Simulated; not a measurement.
Reactions of C2H6SiTe, SMILES `C=C[Te][SiH3]`.

Program: an electronic-structure code. Geometries: PBE0-D4/def2-TZVP. ΔE: electronic, gas phase. CCSD(T)/CBS adds triple-zeta CCSD(T) − MP2 to the extrapolated MP2 energy (def2 sets, frozen cores). This one scheme is used for every species. Functionals use def2-TZVPP. B3LYP here is the variant with VWN-RPA as its local correlation; programs differ in this. def2 core potentials past Kr. For Se, Te outer-core shells are correlated without core-valence functions, which leaves a few kJ/mol of doubt a bond. Scalar relativity is left out up to krypton. One conformer a species, not always the lowest.

```
                                                       reaction  B3LYP-D4 (kcal/mol)  r2SCAN-D4 (kcal/mol)
  `C=C[Te][SiH3]` + `CC[Se]C=N` → `CC[Te][SiH3]` + `C=C[Se]C=N`                  0.8                   0.9
`C=C[Te][SiH3]` + `CC(=O)CC=O` → `CC(=O)[Te][SiH3]` + `C=CCC=O`                 -4.9                  -5.6
`C=C[Te][SiH3]` + `C[SiH2]BCl` → `C=C[Te][SiH2]C` + `[SiH3]BCl`                 -1.2                  -1.1
        `C=C[Te][SiH3]` + `N=CCCl` → `[SiH3][Te]CCl` + `C=CC=N`                  1.2                   1.8
```

(1) Give the CCSD(T)/CBS values in the same order. (Best estimate.)

Largest T1 diagnostic: 0.015, for `CC(=O)CC=O`.

Answers

(1) The calculation gave: 1.3, -3.3, -1.4, 1.5 kcal/mol.

Wall-clock times of runs on species here: PBE0-D4/def2-TZVP vibrational analysis (9 runs), 48 s to 5.2 min each. They ran on 2 to 4 threads of various AMD EPYC, Arm Neoverse and Intel Xeon processors (where recorded), plus one NVIDIA H100 GPU for one of the runs. Some shared hosts and GPUs; development build.
